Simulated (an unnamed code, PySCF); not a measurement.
C₂H₉NO₂Sn, singlet, at a GFN2-xTB geometry (such geometries of metal compounds can be far from the true shape) (all electrons, no relativity). Base run: PySCF with CASSCF(4,6)/STO-3G.

Input for PySCF:
```python
from pyscf import gto, scf, mcscf
import numpy

mol = gto.M(
    atom='''
Sn   -0.05608447    0.48594730   -0.15163903
N    -0.15086224    0.65914525    1.87863304
O     1.77050910   -0.01325112   -0.60934147
C     2.45163677   -1.15964229   -0.16434489
O    -1.24359160   -1.03545320   -0.57929293
C    -2.37772460   -1.42853691    0.14965067
H    -0.25048860    1.76263824   -1.24671326
H     0.57373521    1.26919050    2.24113328
H    -1.03495921    1.01095932    2.22858713
H     1.95576988   -2.07692678   -0.48564747
H     2.55935451   -1.17490586    0.92246915
H     3.44330057   -1.11622463   -0.61715814
H    -3.22857894   -0.77292686   -0.04913885
H    -2.62288517   -2.43572834   -0.19005772
H    -2.19380201   -1.45874715    1.22528649
''',
    basis='sto-3g',
    verbose=3,
)

mf = scf.RHF(mol)
mf.kernel()
mc = mcscf.CASSCF(mf, 6, 4)
mc.fix_spin_(ss=0.0)
mc.kernel()
occ = numpy.linalg.eigvalsh(mc.fcisolver.make_rdm1(mc.ci, mc.ncas, mc.nelecas))[::-1]
ss = mc.fcisolver.spin_square(mc.ci, mc.ncas, mc.nelecas)[0]
print('natural occupations', occ.round(4), ' <S^2>', round(ss, 4))
```

Programs used: unnamed code, PySCF; a row that names a program was run with it.

Variants of this job, named by their change:

```json
[
 {"change": "base", "ΔE vs base (kcal/mol)": "0.000", "natural occupations": "1.98 1.97 0.03 0.02 0.00 0.00", "<S^2> of the state": "0.00", "outcome": "converged"},
 {"change": "correction = SC-NEVPT2", "ΔE vs base (kcal/mol)": "-142.2", "natural occupations": "1.98 1.97 0.03 0.02 0.00 0.00", "<S^2> of the state": "0.00", "outcome": "converged"},
 {"change": "fix_spin_ = off", "ΔE vs base (kcal/mol)": "0.000", "natural occupations": "1.98 1.97 0.03 0.02 0.00 0.00", "<S^2> of the state": "0.00", "outcome": "converged"},
 {"change": "start = MP2 natural orbitals", "ΔE vs base (kcal/mol)": "0.000", "natural occupations": "1.98 1.97 0.03 0.02 0.00 0.00", "<S^2> of the state": "0.00", "outcome": "converged"},
 {"change": "solver = newton", "ΔE vs base (kcal/mol)": "0.000", "natural occupations": "1.98 1.97 0.03 0.02 0.00 0.00", "<S^2> of the state": "0.00", "outcome": "converged"},
 {"change": "orbitals = fixed (CASCI)", "ΔE vs base (kcal/mol)": "(withheld)", "natural occupations": "(withheld)", "<S^2> of the state": "0.00", "outcome": "converged"},
 {"change": "code = unnamed", "ΔE vs base (kcal/mol)": "(withheld)", "natural occupations": "-", "<S^2> of the state": "-", "outcome": "converged"},
 {"change": "active space = 8 electrons, 7 orbitals", "ΔE vs base (kcal/mol)": "-", "natural occupations": "-", "<S^2> of the state": "-", "outcome": "not converged"},
 {"change": "code = unnamed; correction = SC-NEVPT2, all electrons", "ΔE vs base (kcal/mol)": "(withheld)", "natural occupations": "-", "<S^2> of the state": "-", "outcome": "converged"},
 {"change": "active space = 2 electrons, 3 orbitals", "ΔE vs base (kcal/mol)": "9.11", "natural occupations": "1.97 0.03 0.00", "<S^2> of the state": "0.00", "outcome": "converged"},
 {"change": "conv_tol = 1e-5", "ΔE vs base (kcal/mol)": "0.001", "natural occupations": "1.98 1.97 0.03 0.02 0.00 0.00", "<S^2> of the state": "0.00", "outcome": "converged"}
]
```

Q: What belongs in the gaps?

A: 
- orbitals = fixed (CASCI), ΔE vs base (kcal/mol): 15.99
- orbitals = fixed (CASCI), natural occupations: 2.00 2.00 0.00 0.00 0.00 0.00
- code = unnamed, ΔE vs base (kcal/mol): -7.94
- code = unnamed; correction = SC-NEVPT2, all electrons, ΔE vs base (kcal/mol): -143.7

Active orbitals are taken around the Fermi level unless the row says otherwise; CASSCF can end in different local minima, and two programs can end on different orbitals. State-averaged rows give the lowest state.
